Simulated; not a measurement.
`[GeH3][CH]1[CH2][GaH]1` + `ClCBr` → `Cl[CH]([GeH3])Br` + `[CH2]1[CH2][GaH]1` at 298.15 K and 1 bar (formal exchange of groups at a Ge–C bond).

Calculated with an electronic-structure code (gas phase, PBE0-D4/def2-TZVP geometries, no zero-point term in ΔE). CCSD(T)/CBS adds triple-zeta CCSD(T) − MP2 to the extrapolated MP2 energy (def2 sets, frozen cores). For Br, Ga, Ge outer-core shells are correlated without core-valence functions, which leaves a few kJ/mol of doubt a bond. Scalar relativity is left out up to krypton.

| species | CCSD(T)/CBS energy (Eh) | H − E (kJ/mol) | S (J/(mol·K)) |
| --- | --- | --- | --- |
| `[GeH3][CH]1[CH2][GaH]1` | -4080.30519 | 210.1 | 352.2 |
| `ClCBr` | -3072.34323 | 88.1 | 287.4 |
| `Cl[CH]([GeH3])Br` | -5149.64977 | 128.9 | 352.4 |
| `[CH2]1[CH2][GaH]1` | -2002.97474 | 166.0 | 280.5 |

H − E and S are ideal-gas, rigid-rotor, harmonic terms from PBE0-D4/def2-TZVP, for one conformer and one mirror image of each species. 1 Eh = 2625.50 kJ/mol, R = 8.31446 J/(mol·K).

By hand: ΔE, ΔH, ΔS and ΔG.

ΔE = (-5149.64977) + (-2002.97474) − (-4080.30519) − (-3072.34323) = 0.02391 Eh = 62.8 kJ/mol. Δ(H − E) = 128.9 + 166.0 − 210.1 − 88.1 = -3.3, so ΔH = 59.5 kJ/mol. ΔS = 352.4 + 280.5 − 352.2 − 287.4 = -6.7 J/(mol·K). ΔG = 59.5 − 298.15 × (-6.7)/1000 = 61.5 kJ/mol.

By hand: the equilibrium constant, and the temperature at which ΔG would vanish if ΔH and ΔS stayed fixed.

log₁₀ K = −ΔG/(RT ln 10) = -10.8. ΔH and −TΔS have one sign here, so there is no such temperature.

The number of gas molecules stays the same, so ΔS is small and ΔH decides. A doubt of 5 kJ/mol in ΔE shifts log₁₀ K by 0.9 here. Other conformers and mirror images would add mixing entropy, several J/(mol·K) or more a flexible species. These are equilibria of isolated gas molecules and say nothing of rates. Largest T1 diagnostic: 0.016 (customary marks: 0.02 for closed shells, 0.045 for open ones).

ΔS is within the doubt of such terms, so its sign, and with it that verdict, could turn.

Wall times of runs on species here (5 to 11 atoms): PBE0-D4/def2-TZVP relaxation (4 runs), 7 to 62 s each; PBE0-D4/def2-TZVP vibrational analysis (4 runs), 15 s to 3.8 min each. They ran on 2 to 4 threads of various AMD EPYC and Arm Neoverse processors (where recorded). Some hosts were shared, so the times are rough. The program was a development build.
